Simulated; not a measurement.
Values are calculated unless marked as measured or tabulated.
Species: Tm V. Configuration: [Kr] 4d10 4f11 5s1.5 5p6 5f0.5 (fractional occupations, a model configuration). Level of theory: Dirac Kohn-Sham, BLYP, spin-unpolarised, spherical densities, point nucleus; open shells are shared between the two j in proportion to 2j + 1 (a radial shooting solver on a logarithmic mesh with Libxc functionals).

Radial electron density D(r) = 4 pi r^2 rho(r):

```
   r/bohr * D(r) (the largest magnitude, 124, reaches the edge; | marks zero)
 0.001151 |  *
 0.001572 |    *
 0.002131 |       *
 0.002888 |           *
 0.003946 |                 *
 0.005348 |                        *
 0.007247 |                                *
 0.009822 |                                       *
  0.01342 |                                          *
  0.01819 |                                        *
  0.02465 |                                     *
  0.03367 |                                       *
  0.04563 |                                                *
  0.06185 |                                                      *
  0.08382 |                                               *
   0.1145 |                                         *
   0.1552 |                                               *
   0.2103 |                                           *
   0.2873 |                         *
   0.3894 |                        *
   0.5278 |                         *
   0.7153 |              *
   0.9771 |      *
    1.324 |   *
    1.795 | *
    2.452 *
    3.323 *
    4.504 *
    6.104 *
    8.338 *
```

D(r) has 4 maxima, at r = 0.0139, 0.0614, 0.171, 0.464 bohr, and minima at 0.0267, 0.112, 0.329 bohr, inside which lie 2.01, 11.14, 29.62 electrons.

Cost: the calculation behind this took 0.19 s of wall time on one thread (processor not recorded).
